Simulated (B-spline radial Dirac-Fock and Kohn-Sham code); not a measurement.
The computed values come from a radial atomic solver: Dirac-Fock energy differences between relaxed states, corrected for Breit and QED terms. Free neutral atoms.

Task: Order these X-ray lines by photon energy, lowest first.
A. Ra Lβ1
B. Tl Lγ1
C. Re Lγ1
D. Rb Kα2
E. Cm Lγ4
F. Th Lβ5

Result: C (11682.4 eV), D (13333.9 eV), B (14288.4 eV), A (15233.5 eV), F (16212.5 eV), E (24289.8 eV).
